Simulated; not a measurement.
The numbers below are computed, except where a source is named.
Ionisation ladder of dubnium, from Db I to Db XII. Each ion is in the ground configuration listed by NIST, and IE = E(next ion) - E(this ion). Code: a radial shooting solver on a logarithmic mesh with Libxc functionals. Model: Dirac Kohn-Sham, PBEsol, spin-unpolarised, spherical densities, finite nucleus; open shells fill j = l - 1/2 first; Fermi nuclear charge, rms radius 5.96 fm (estimated from 0.836 A^(1/3) + 0.57 fm).

| species | configuration | IE, Delta-SCF (eV) | -e(HOMO) (eV) | HOMO | IE, NIST (eV) | kind | error (eV) |
|---|---|---|---|---|---|---|---|
| Db I | [Rn] 5f14 6d3 7s2 | 7.108 | 3.250 | 6d3/2 | 6.8 | theory | +0.308 |
| Db II | [Rn] 5f14 6d2 7s2 | 16.822 | 11.257 | 6d3/2 | 14 | theory | +2.822 |
| Db III | [Rn] 5f14 6d2 7s1 | 24.278 | 19.332 | 6d3/2 | 23 | theory | +1.178 |
| Db IV | [Rn] 5f14 6d2 | 33.452 | 28.029 | 6d3/2 | 33 | theory | +0.452 |
| Db V | [Rn] 5f14 6d1 | 44.836 | 39.016 | 6d3/2 | 43 | theory | +1.836 |
| Db VI | [Rn] 5f14 | 84.791 | 74.700 | 5f7/2 | 86 | theory | -1.209 |
| Db VII | [Rn] 5f13 | 105.68 | 95.062 | 5f7/2 | 99 | theory | +6.8 |
| Db VIII | [Rn] 5f12 | 127.55 | 116.46 | 5f7/2 | 126 | theory | +1.5 |
| Db IX | [Rn] 5f11 | 150.33 | 136.11 | 6p3/2 | 145 | theory | +5.2 |
| Db X | [Rn] 5f10 | 173.97 | 154.91 | 6p3/2 | 172 | theory | +2.0 |
| Db XI | [Rn] 5f9 | 198.40 | 174.30 | 6p3/2 | 196 | theory | +2.4 |
| Db XII | [Rn] 5f8 | 223.59 | 194.25 | 6p3/2 | 221 | theory | +2.7 |

Reference values: NIST Atomic Spectra Database (exp. = measured, semi-emp. = semi-empirical, theory = theoretical value adopted there). Errors are taken from the NIST values before rounding. The ionisation energy per charge of the ion left behind rises most, in proportion, at Db VI ([Rn] 5f14), from 8.967 to 14.132 eV. Spin polarisation and multiplet splitting are left out, so open shells lie too high by an amount that depends on their filling.

Beside tabulated values, note that spin-unpolarised runs miss the spin-polarisation part of the exchange energy of open shells.

Time and hardware: 13 timed runs behind this took 0.17 to 2.6 s of wall time each (median 0.19 s), on one thread (processor not recorded).
